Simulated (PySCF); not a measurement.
Species: C₇H₅F₃.
Numbering: `[F:1][C:2]1=[CH:3][C@@:4]2([CH:5]([F:6])[F:7])[CH:8]=[CH:9][C@@H:10]12`

Cartesian coordinates in Å at the GFN2-xTB level; atoms count from 1:
```
atom  x, y, z in Å
F1     0.4563    1.6810   -2.5327
C2     0.1155    0.9725   -1.4621
C3    -0.9578    0.2768   -1.1073
C4    -0.3077   -0.1783    0.1912
C5    -1.0232    0.0618    1.4961
F6    -2.1516   -0.6855    1.5765
F7    -1.4152    1.3545    1.6070
C8     0.5927   -1.3947    0.0534
C9     1.6548   -0.6909   -0.3240
C10    0.9460    0.6460   -0.2489
H11   -1.9140    0.0536   -1.5330
H12   -0.4003   -0.1770    2.3738
H13    0.3701   -2.4348    0.1866
H14    2.6542   -0.9301   -0.6299
H15    1.3758    1.4530    0.3314
```

NICS = −σ at a ghost point: NICS(0) at the centroid of the ring atoms, NICS(1) 1 Å to either side along the normal of their mean plane, zz for the tensor component along that normal. Level: GIAO PBE0/pcSseg-1 (PySCF, non-relativistic, gas phase) on the GFN2-xTB geometry, one conformer.

Ring bond lengths (Å), with Mayer bond orders in brackets: C2–C3 1.327 (1.75), C3–C4 1.522 (0.98), C4–C10 1.564 (0.92), C10–C2 1.506 (1.01); C4–C8 1.520 (0.96), C8–C9 1.329 (1.79), C9–C10 1.515 (0.99), C10–C4 1.564 (0.92).

Give the NICS values of each ring in ppm.

| ring | type | NICS(0) | NICS(1), two faces | NICS(1)zz, two faces | rms pucker (Å) | centre to ring atoms, mean (Å) |
| --- | --- | --- | --- | --- | --- | --- |
| C2–C3–C4–C10 | 4-membered carbocycle; formal bonds 1 double, 3 single | -9.9 | -1.9 / -3.4 | -4.4 / -2.0 | 0.00 | 1.05 |
| C4–C8–C9–C10 | 4-membered carbocycle; formal bonds 1 double, 3 single | -1.3 | -2.2 / -1.8 | 1.3 / -2.7 | 0.00 | 1.05 |

What do they say, and how far can they be read as aromaticity?

- C2–C3–C4–C10: mean NICS(1)zz -3.2 ppm, shielded. C4, C10 have four or more neighbours, and the NICS criterion for π rings isn't applied. NICS(0) lies 7 ppm below the mean NICS(1).
- C4–C8–C9–C10: mean NICS(1)zz -0.7 ppm, near zero. C4, C10 have four or more neighbours, so the value isn't read as a sign of a π ring current. The two faces differ by 4.0 ppm, so no symmetry operation interchanges them.

What field does 11.7 T along the ring normal induce along that normal at the first NICS(1) probe listed for ring C2–C3–C4–C10, 1 Å off the ring?

NICSzz × B0 = -4.4 ppm × 11.7 T = -51 μT, against the applied field.

Give the inner angles of the rings and the Hirshfeld charges of the ring atoms.

- C2–C3–C4–C10: C2 96.7° (+0.086 e), C3 92.3° (-0.080 e), C4 86.8° (-0.007 e), C10 84.2° (-0.036 e); sum 360.0° against 360° for a flat convex ring.
- C4–C8–C9–C10: C4 85.5° (-0.007 e), C8 94.3° (-0.046 e), C9 94.6° (-0.042 e), C10 85.6° (-0.036 e); sum 360.0° against 360° for a flat convex ring.

Time and hardware: the PBE0/pcSseg-1 NMR shielding run behind this (15 atoms in its input) took 35 s of wall time on one thread of Arm Neoverse V2, with a peak memory of 0.86 GiB. The machine was shared with other jobs, which can slow a run.
